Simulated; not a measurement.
Polarisability of the sulfur ion S6+, [Ne], at imaginary frequency. Calculated with a radial shooting solver on a logarithmic mesh with Libxc functionals: non-relativistic Kohn-Sham, LDA (Slater exchange, Perdew-Wang correlation), spin-polarised, spherical densities, point nucleus. Response by self-consistent Sternheimer equations with the Hartree and adiabatic LDA kernel.

| w (hartree) | alpha1(iw) (bohr^3) | alpha2(iw) (bohr^5) |
|---|---|---|
| 0.00266 | 0.07518 | 0.03222 |
| 0.0143 | 0.07518 | 0.03222 |
| 0.0360 | 0.07518 | 0.03222 |
| 0.0697 | 0.07517 | 0.03222 |
| 0.118 | 0.07516 | 0.03221 |
| 0.186 | 0.07514 | 0.03220 |
| 0.280 | 0.07510 | 0.03219 |
| 0.413 | 0.07500 | 0.03215 |
| 0.605 | 0.07480 | 0.03207 |
| 0.892 | 0.07436 | 0.03190 |
| 1.35 | 0.07334 | 0.03152 |
| 2.12 | 0.07078 | 0.03055 |
| 3.59 | 0.06393 | 0.02793 |
| 6.94 | 0.04637 | 0.02093 |
| 17.5 | 0.01707 | 0.008068 |

Static values: alpha1 = 0.07518 bohr^3 (0.01114 angstrom^3; uncoupled 0.08305), alpha2 = 0.03222 bohr^5, alpha3 = 0.02202 bohr^7. C6 = 0.03845, C8 = 0.08532, triple-dipole C9 = 0.002114 atomic units. One-pole (London) frequency 4 C6 / (3 alpha1^2) = 9.072 hartree, against 9.478 for minus the highest occupied eigenvalue. The dipole shielding factor is 0.625, as the force sum rule N/Z = 0.625 demands.

The calculation behind this took 0.28 s (wall time) on one thread (processor not recorded).
